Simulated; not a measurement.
A geometry optimisation was started from the structure below. C2H7ClSi (intended: SMILES C[C@@H]([SiH3])Cl), all coordinates scaled by 1.20.

```xyz
11

C     -1.4120    -0.8078     0.4081
C     -0.4862     0.6525    -0.1895
Si     1.7301     0.2894    -0.0860
Cl    -1.0287     1.0871    -2.2110
H     -1.0915    -1.0699     1.6754
H     -1.1391    -1.8762    -0.3418
H     -2.7213    -0.5662     0.3490
H     -0.7814     1.7062     0.5706
H      2.1935    -0.0436     1.5837
H      2.1492    -1.0928    -1.0998
H      2.5873     1.7213    -0.6587
```
Charge 0, spin multiplicity 1.

Question: What does the optimisation end at, by PBE0/def2-TZVP, restricted?

Answer: After 10 energy evaluations the energy has fallen by 152.5 kcal/mol and the intended bonds are there. Against the start: Newly counted as bonds: C1–C2 (1.83 → 1.51 Å), C1–H5 (1.33 → 1.09 Å), C1–H6 (1.33 → 1.09 Å), C1–H7 (1.33 → 1.09 Å), C2–Si3 (2.25 → 1.89 Å), C2–Cl4 (2.14 → 1.80 Å), C2–H8 (1.33 → 1.09 Å), Si3–H9 (1.76 → 1.49 Å), and likewise Si3–H10 and Si3–H11. The end point (C1): minimum.

Final geometry:
Distances (Å): C1–C2 1.514, C1–H5 1.094, C1–H6 1.092, C1–H7 1.092, C2–Si3 1.891, C2–Cl4 1.802, C2–H8 1.092, Si3–H9 1.490, Si3–H10 1.485, Si3–H11 1.483; angles (°): C2–C1–H5 109.7, C2–C1–H6 111.2, C2–C1–H7 111.1, H5–C1–H6 108.2, H5–C1–H7 108.3, H6–C1–H7 108.2, C1–C2–Si3 114.4, C1–C2–Cl4 110.3, C1–C2–H8 110.3, Si3–C2–Cl4 106.8, Si3–C2–H8 109.6, Cl4–C2–H8 105.0, C2–Si3–H9 108.9, C2–Si3–H10 108.9, C2–Si3–H11 110.0, H9–Si3–H10 109.3, H9–Si3–H11 109.4, H10–Si3–H11 110.3.

Bonds are judged by distance (1.2 times the sum of covalent radii, 1.32 for bridging hydrogen, 1.5 where pieces are held stiffly; atoms across a flat four-ring of two O, N, S or halogen bridges, and doubly bridged s-block atoms, are not joined).
